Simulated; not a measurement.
Consider the ligand exchange at the Al–C bond: `C#[C][AlH][CH2]C` + HI → `C[CH2][AlH][I]` + `C#C`.

Gas-phase electronic energies from the program, PBE0-D4/def2-TZVP geometries. CBS: MP2 limit from def2 TZ/QZ plus the TZ coupled-cluster correction, frozen cores. This one scheme is used for every species. Functionals use def2-TZVPP. B3LYP here is the variant with VWN-RPA as its local correlation; programs differ in this. def2 core potentials past Kr. For I outer-core shells are correlated without core-valence functions, which leaves a few kJ/mol of doubt a bond. One conformer a species, not always the lowest.

Question: Is it downhill or uphill in electronic energy at CCSD(T)/CBS, and by how much? (An estimate is asked.)

Answer: The calculation gave: Downhill: ΔE = -101.9 kJ/mol.

Question: What do these levels give: PBE0-D4, B3LYP-D4, B3LYP, CCSD/def2-TZVPP, MP2/def2-QZVPP, SCS-MP2/def2-QZVPP? (Best estimate.)

Answer: The calculation gave: PBE0-D4 -101.2, B3LYP-D4 -94.1, B3LYP -92.3, CCSD/def2-TZVPP -95.1, MP2/def2-QZVPP -105.9, SCS-MP2/def2-QZVPP -100.8 kJ/mol.

Largest T1 diagnostic among the species: 0.013.

From PBE to PBE0 (25 % exact exchange), in def2-TZVPP and without D4, ΔE moves by −4.8 kJ/mol.

Wall-clock times of runs on species here (2 to 12 atoms): PBE0-D4/def2-TZVPP single point (4 runs), 0.35 to 3.2 s each; CCSD(T)/def2-TZVPP single point (4 runs), 0.8 s to 3 min each. They ran on 2 to 4 threads of Arm Neoverse V1 (where recorded). Some hosts were shared, so the times are rough. The program was a development build.
